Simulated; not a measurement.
`BN` + `N=CF` → `BN=CF` + NH₃  (ligand exchange at a B–N bond)

Program: an electronic-structure code. Geometries: PBE0-D4/def2-TZVP. ΔE: electronic, gas phase. CCSD(T)/CBS adds triple-zeta CCSD(T) − MP2 to the extrapolated MP2 energy (def2 sets, frozen cores). This one scheme is used for every species. Functionals use def2-TZVPP. B3LYP here is the variant with VWN-RPA as its local correlation; programs differ in this. HSE06 is defined as in plane-wave codes. One conformer a species, not always the lowest.

`BN`:

```xyz
6

B    -0.444    0.389    0.343
N     0.457   -0.400   -0.353
H    -0.903   -0.021    1.369
H    -0.741    1.460   -0.101
H     0.881   -0.118   -1.220
H     0.750   -1.309   -0.039
```

`N=CF`:

```xyz
5

N     0.659    0.138   -0.677
C    -0.125    0.085    0.284
F     0.009    0.931    1.300
H     0.426   -0.570   -1.367
H    -0.970   -0.584    0.460
```

`BN=CF`:

Cartesian coordinates in Å:
```
B -0.080 0.395 -1.272
N 0.050 0.015 0.031
C 0.140 -0.339 1.198
F -0.817 -1.047 1.811
H -0.593 1.448 -1.516
H 0.332 -0.331 -2.128
H 0.968 -0.140 1.876
```

NH₃:

```xyz
4

N    -0.118    0.255   -0.024
H     0.809    0.230   -0.432
H    -0.024   -0.026    0.944
H    -0.666   -0.458   -0.489
```

```csv
level,ΔE (kJ/mol),difference from CCSD(T)/CBS
LDA (SPW92),21.0,-13.0
PBE-D4,22.5,-11.5
revPBE-D4,23.2,-10.8
r2SCAN-D4,25.4,-8.6
B97M-V,26.1,-7.9
PBE0-D4,28.0,-6.0
B3LYP-D4,26.0,-8.0
r2SCANh-D4,27.2,-6.8
HSE06-D4,27.7,-6.3
BHLYP-D4,32.0,-2.0
CAM-B3LYP-D4,30.5,-3.5
ωB97X-V,34.5,0.5
ωB97M-V,34.2,0.2
B2PLYP,31.1,-2.9
PBE-QIDH,33.8,-0.2
PBE,23.3,-10.7
revPBE,23.7,-10.3
BLYP,22.9,-11.1
r2SCAN,25.7,-8.3
PBE0,28.8,-5.2
B3LYP,27.2,-6.8
r2SCANh,27.5,-6.5
r2SCAN0,29.9,-4.1
HSE06,28.5,-5.5
CAM-B3LYP,31.3,-2.7
LC-ωPBE,34.0,0.0
RPA@PBE/def2-TZVPP,40.6,6.6
HF/def2-SVP,40.6,6.6
MP2/def2-SVP,39.0,5.0
CCSD/def2-SVP,41.5,7.5
CCSD(T)/def2-SVP,40.6,6.6
HF/def2-TZVPP,41.7,7.7
MP2/def2-TZVPP,34.1,0.1
CCSD/def2-TZVPP,37.5,3.5
CCSD(T)/def2-TZVPP,36.3,2.3
HF/def2-QZVPP,41.6,7.6
MP2/def2-QZVPP,32.7,-1.3
SCS-MP2/def2-QZVPP,34.9,0.9
HF/CBS(def2),41.6,7.6
MP2/CBS(def2),31.7,-2.3
CCSD(T)/CBS,34.0,0
```

Q: What do rigid-rotor, harmonic-oscillator terms from PBE0-D4/def2-TZVP frequencies (298.15 K, 1 bar) make of the CCSD(T)/CBS value? (An estimate is asked.)

A: the program gave: ΔZPE = -6.2 kJ/mol, ΔH = +30.7 kJ/mol, ΔS = 1 J/(mol·K), ΔG = +30.4 kJ/mol.

Largest T1 diagnostic among the species: 0.015.

At CCSD(T), def2-SVP lies +6.6 kJ/mol from the extrapolated value and def2-TZVPP +2.3 kJ/mol. Leaving LDA and LC-ωPBE aside and taking each functional with its dispersion term where it has one, the values, not all of them listed here, spread over 12.9 kJ/mol, from BLYP-D4 to ωB97X-V.

CCSD(T)/CBS has its own doubt, a few kJ/mol and more with outer-core shells, so smaller differences from it don't rank the levels.

Wall-clock times of runs on species here (4 to 7 atoms): CCSD(T)/def2-SVP single point (4 runs), 0.35 to 1.8 s each; PBE0-D4/def2-TZVPP single point (4 runs), 0.46 to 1.9 s each; B3LYP-D4/def2-TZVPP single point (4 runs), 0.8 to 2.4 s each; r2SCAN-D4/def2-TZVPP single point (4 runs), 1.1 to 3.5 s each; CCSD(T)/def2-TZVPP single point (4 runs), 1.6 to 35 s each; CCSD(T)/def2-QZVPP single point (3 runs), 10 s to 5.7 min each. They ran on 2 threads of various AMD EPYC and Arm Neoverse processors (where recorded). Some hosts were shared with other jobs. The program was a development build.
